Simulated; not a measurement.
Computed with an electronic-structure code on PBE0-D4/def2-TZVP structures; ΔE is electronic, products minus reactants. CCSD(T)/CBS is the MP2 limit (def2-TZVPP, def2-QZVPP) plus CCSD(T) − MP2 in def2-TZVPP, frozen cores. This one scheme is used for every species. DFT in def2-TZVPP. Each species was taken in one conformer, which may not be the lowest.

Reaction (hydrogenolysis of a C–N bond): `NC(F)([SiH3])S` + H₂ → `FC([SiH3])S` + NH₃

Question: Is it downhill or uphill in electronic energy at CCSD(T)/CBS, and by how much? (An estimate is asked.)

Answer: The calculation gave: Downhill: ΔE = -62.8 kJ/mol.

Question: What do these levels give: PBE-D4, B97M-V, r2SCANh, MP2/def2-TZVPP, HF/def2-QZVPP, SCS-MP2/def2-QZVPP? (Best estimate.)

Answer: Computed: PBE-D4 -54.5, B97M-V -64.9, r2SCANh -59.8, MP2/def2-TZVPP -58.6, HF/def2-QZVPP -82.9, SCS-MP2/def2-QZVPP -63.7 kJ/mol.

Largest T1 diagnostic among the species: 0.013.

At CCSD(T), def2-SVP lies +19.2 kJ/mol from the extrapolated value and def2-TZVPP +0.7 kJ/mol. From r2SCAN to r2SCAN0 (25 % exact exchange), in def2-TZVPP and without D4, ΔE moves by −5.0 kJ/mol. The D4 term adds +10.7 kJ/mol with B3LYP and +5.7 kJ/mol with PBE0; it sums over pairs of atoms, weighted by their polarisabilities, and B3LYP, whose exchange is more repulsive, gets the larger term.

B3LYP here is the variant with VWN-RPA as its local correlation; programs differ in this.

Wall-clock times of runs on species here (2 to 11 atoms): PBE0-D4/def2-TZVPP single point (4 runs), 0.05 to 3.6 s each; B97M-V/def2-TZVPP single point (4 runs), 0.15 to 12 s each; PBE0-D4/def2-TZVP relaxation (4 runs), 0.15 to 80 s each; PBE0-D4/def2-TZVP vibrational analysis (4 runs), 0.15 s to 2.3 min each. They ran on 2 to 4 threads of AMD EPYC 7R13 or Arm Neoverse V1 (where recorded). Some hosts were shared, and the program was a development build.
